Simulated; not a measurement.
Values are calculated unless marked as measured or tabulated.
Rn, configuration [Rn]. Code: a radial shooting solver on a logarithmic mesh with Libxc functionals. Model: scalar-relativistic Kohn-Sham, SCAN, spin-polarised, spherical densities, finite nucleus; meta-GGA in the generalised Kohn-Sham scheme; Fermi nuclear charge, rms radius 5.6915 fm.

Normalised radial functions P(r) = r R(r), r in bohr:

r               5p       6s       6p
0.0005825   0.0016   0.0306   0.0005
0.0006781   0.0020   0.0342   0.0007
0.0007894   0.0026   0.0381   0.0008
0.000919    0.0033   0.0423   0.0011
0.00107     0.0042   0.0469   0.0014
0.001246    0.0053   0.0518   0.0018
0.00145     0.0068   0.0571   0.0022
0.001675    0.0086   0.0623   0.0028
0.001949    0.0110   0.0681   0.0036
0.002269    0.0141   0.0740   0.0046
0.002642    0.0180   0.0799   0.0059
0.003076    0.0229   0.0856   0.0075
0.003581    0.0291   0.0909   0.0095
0.004168    0.0369   0.0954   0.0121
0.004853    0.0467   0.0987   0.0153
0.005649    0.0589   0.1003   0.0193
0.006577    0.0738   0.0996   0.0242
0.007656    0.0920   0.0960   0.0301
0.008913    0.1138   0.0887   0.0373
0.01029     0.1381   0.0777   0.0452
0.01198     0.1676   0.0614   0.0549
0.01395     0.2008   0.0396   0.0657
0.01624     0.2367   0.0126   0.0775
0.01891     0.2735  -0.0191   0.0895
0.02201     0.3083  -0.0539   0.1009
0.02562     0.3368  -0.0891   0.1101
0.02983     0.3532  -0.1208   0.1154
0.03473     0.3505  -0.1440   0.1145
0.04043     0.3210  -0.1527   0.1047
0.04707     0.2580  -0.1414   0.0840
0.05479     0.1577  -0.1063   0.0510
0.06379     0.0221  -0.0472   0.0064
0.07367    -0.1294   0.0260  -0.0432
0.08576    -0.2919   0.1091  -0.0962
0.09984    -0.4260   0.1796  -0.1397
0.1162     -0.4933   0.2152  -0.1608
0.1353     -0.4585   0.1964  -0.1481
0.1575     -0.3038   0.1156  -0.0958
0.1834     -0.0419  -0.0156  -0.0086
0.2135      0.2737  -0.1623   0.0949
0.2485      0.5564  -0.2740   0.1851
0.2893      0.7106  -0.3016   0.2294
0.3368      0.6625  -0.2188   0.2035
0.3921      0.3938  -0.0377   0.1033
0.4565     -0.0439   0.1881  -0.0494
0.5272     -0.5210   0.3733  -0.2041
0.6137     -0.9553   0.4582  -0.3230
0.7145     -1.2222   0.3871  -0.3541
0.8318     -1.2783   0.1681  -0.2780
0.9683     -1.1405  -0.1387  -0.1065
1.127      -0.8826  -0.4598   0.1267
1.312      -0.5978  -0.7183   0.3711
1.528      -0.3571  -0.8474   0.5656
1.779      -0.1848  -0.8474   0.6882
2.07       -0.0815  -0.7482   0.7299
2.41       -0.0315  -0.5908   0.6900
2.806      -0.0102  -0.4182   0.5941
3.241      -0.0030  -0.2729   0.4751
3.773      -0.0006  -0.1534   0.3447
4.392      -0.0001  -0.0761   0.2281
5.113      0.0000  -0.0327   0.1363
5.952      0.0000  -0.0116   0.0729
6.929      0.0000  -0.0034   0.0346
8.067      0.0000  -0.0008   0.0143

5p: eigenvalue -130.36 eV, 3 radial nodes at r = 0.0652, 0.187, 0.450 bohr, <r> = 0.871 bohr, 90 % of the charge inside 1.25 bohr. 6s: eigenvalue -22.463 eV, 5 radial nodes at r = 0.0173, 0.0702, 0.180, 0.403, 0.907 bohr, <r> = 1.88 bohr, 90 % of the charge inside 2.73 bohr. 6p: eigenvalue -8.054 eV, 4 radial nodes at r = 0.0650, 0.186, 0.436, 1.04 bohr, <r> = 2.46 bohr, 90 % of the charge inside 3.67 bohr.

Timing: the calculation behind this took 0.31 s (wall time) on one thread (processor not recorded).
